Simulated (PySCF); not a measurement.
Vertical excitations of a molecule C4H5FO from TDDFT-PBE/def2-SVPD in PySCF, as energy in eV (oscillator strength): 4.09 (0.000), 5.47 (0.102), 6.04 (0.002), 6.55 (0.002), 6.84 (0.022), 7.00 (0.006), 7.08 (0.019), 7.21 (0.050), 7.50 (0.005), 7.54 (0.023). Lowest triplet (TDA): 3.51 eV. Geometry optimised at B3LYP-D3(BJ)/def2-SVP. Other conformers were not sampled.

Question: Which structure fits?
(A) FC1=COCC1
(B) O=CC1(F)CC1
(C) O=C[C@@H]1C[C@H]1F
(D) C#C[C@H](F)CO

Answer: B, O=CC1(F)CC1
